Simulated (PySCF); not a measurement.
C5H11Al.
SMILES with atom numbers: `[CH3:1][Al:2]1[CH2:3][CH2:4][CH2:5][CH2:6]1` (hydrogens: H7, H8, H9 on C1; H10, H11 on C3; H12, H13 on C4; H14, H15 on C5; H16, H17 on C6)

Method used: core-valence-separated Tamm–Dancoff BHandHLYP/aug-pcX-1 (pcseg-1 on H, def2-SVPD on Al) in PySCF, non-relativistic, gas phase, PBE0-D3(BJ)/def2-SVP geometry.

Computed carbon K-edge spectrum, Gaussian lines of 0.3 eV full width, highest printed point 100; it ends one width below the last computed root. Absolute energies from this functional tend to lie a few eV below measured edges; no shift was applied.

photon energy (eV), absorption and a bar:
```
    283.6          0 
    283.7          1 
    283.8          2 #
    283.9          5 #
    284.0          7 ##
    284.1         12 ###
    284.2         17 #####
    284.3         17 #####
    284.4          9 ###
    284.5          3 #
    284.6          0 
    284.7          0 
    284.8          1 
    284.9          8 ##
    285.0         30 #########
    285.1         71 #####################
    285.2        100 ##############################
    285.3         92 ############################
    285.4         76 #######################
    285.5         79 ########################
    285.6         86 ##########################
    285.7         86 ##########################
    285.8         76 #######################
```

Where are the maxima, and which lines make them up?

3 maxima:
- 284.2 eV: C3/C6 (ring CH2 carbon), 284.26 eV, f = 0.015, sum of 2, 84 % of the height at the exact maximum
- 285.2 eV: C3/C6 (ring CH2 carbon), 285.21 eV, f = 0.051, sum of 2, 49 % of the height at the exact maximum; C3 + C6 (ring CH2 carbon), 285.26 eV, f = 0.034, sum of 2, 33 % of the height at the exact maximum; C4/C5 (ring CH2 carbon), 285.12 eV, f = 0.020, sum of 2, 14 % of the height at the exact maximum
- 285.6 eV: C1 (methyl carbon), 285.72 eV, f = 0.029, 29 % of the height at the exact maximum; C1 (methyl carbon), 285.57 eV, f = 0.027, 26 % of the height at the exact maximum; C4/C5 (ring CH2 carbon), 285.82 eV, f = 0.044, sum of 2, 20 % of the height at the exact maximum; C1 (methyl carbon), 285.50 eV, f = 0.029, 16 % of the height at the exact maximum

Further lines of some strength in the range: C3/C6, 283.95 eV, f = 0.005, sum of 2; C4/C5, 285.51 eV, f = 0.009, sum of 2.

Roots within 0.03 eV on the same or equivalent atoms count as one line; shares under 12 % aren't listed.

Vibrational structure and lifetime widths aren't in the curve. The ionisation threshold wasn't computed; near and above it a finite basis only mimics Rydberg series and continuum.

Time: 67 s of wall time; peak memory 0.98 GiB. Hardware: one thread, Intel Xeon at 2.50 GHz (x86_64), shared host with 64 logical CPUs at a one-minute load of 61.

One conformer stands for the species.
